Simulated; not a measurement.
Initial-state core-level shifts of neutral fermium when its valence configuration changes from [Rn] 5f12 7s2. Method: non-relativistic Kohn-Sham, PBE, spin-polarised, spherical densities, point nucleus; open shells are filled with parallel spins first (spin-orbit coupling, left out, can overturn this in heavy ions); relativity is left out, which matters for an element this heavy; computed with a radial shooting solver on a logarithmic mesh with Libxc functionals. Shifts are changes of the shell-averaged eigenvalues in eV (positive: less bound); the change of the density at the nucleus, which sets a Mossbauer isomer shift, is in e/bohr^3, on a base of 7.238e+05.

valence                        3p       3d       5s      6s  density at nucleus
5f11.5 7s2 7p0.5           -5.218   -5.211   -5.004  -3.372              +10.49
5f11.5 6d0.5 7s1.5 7p0.5   -4.055   -4.044   -3.834  -2.219               +3.74
5f11 6d1 7s2               -7.103   -7.082   -6.621  -3.315              +15.14
5f12 7s1 7p1               -0.941   -0.941   -0.942  -0.936               -7.70
5f12.5 7s1.5               +4.528   +4.521   +4.362  +2.878              -12.76
5f10 6d2 7s2              -14.264  -14.219  -13.131  -6.210              +30.16
5f11 6d1 7s1 7p1           -7.961   -7.940   -7.479  -4.157               +6.61
5f12 6d1 7s1               +1.795   +1.798   +1.812  +1.834               -9.90
5f11 7s2 7p1              -10.524  -10.510  -10.047  -6.651              +21.43

Time and hardware: 10 timed runs behind this took 0.32 to 0.36 s of wall time each (median 0.34 s), on one thread (processor not recorded).
